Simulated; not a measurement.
Reaction (substitution at a C–C bond): `BOC(C)C` + `[OH][GeH]` → `C[O][GeH]` + `BOCC`

Computed with an electronic-structure code on PBE0-D4/def2-TZVP structures; ΔE is electronic, products minus reactants. CBS: MP2 limit from def2 TZ/QZ plus the TZ coupled-cluster correction, frozen cores. Functionals use def2-TZVPP. B3LYP here is the variant with VWN-RPA as its local correlation; programs differ in this. For Ge outer-core shells are correlated without core-valence functions, which leaves a few kJ/mol of doubt a bond. Scalar relativity is left out up to krypton. One conformer a species, not always the lowest.

| level | ΔE (kJ/mol) |
| --- | --- |
| B3LYP-D4 | 56.8 |
| ωB97M-V | 65.4 |
| r2SCAN0 | 65.5 |
| MP2/def2-SVP | 67.2 |
| HF/def2-TZVPP | 54.4 |
| CCSD/def2-TZVPP | 65.9 |
| MP2/def2-QZVPP | 73.2 |
| HF/CBS(def2) | 54.6 |

(1) What does CCSD(T)/CBS give? (An estimate is asked.)

Largest T1 diagnostic among the species: 0.016.

Answers

(1) Computed: +68.5 kJ/mol. The listed levels differ from it by -11.7, -3.1, -3.0, -1.3, -14.1, -2.6, 4.7, -13.9 kJ/mol.

In def2-TZVPP, CCSD(T) changes the Hartree–Fock value by +12.2 kJ/mol (the triples alone add +0.7 kJ/mol) and MP2 changes it by +17.6 kJ/mol. At CCSD(T), def2-SVP lies −7.5 kJ/mol from the extrapolated value and def2-TZVPP −1.9 kJ/mol.

CCSD(T)/CBS has its own doubt, a few kJ/mol and more with outer-core shells, so smaller differences from it don't rank the levels.

Wall-clock times of runs on species here (4 to 14 atoms): CCSD(T)/def2-QZVPP single point, 2 s on one NVIDIA H100 GPU, with 2 threads; PBE0-D4/def2-TZVP vibrational analysis (4 runs), 14 s to 2.8 min each on 2 to 4 threads. They ran on AMD EPYC 7R13 or Arm Neoverse V1 (where recorded). Some hosts and some GPUs were shared with other jobs. The program was a development build.
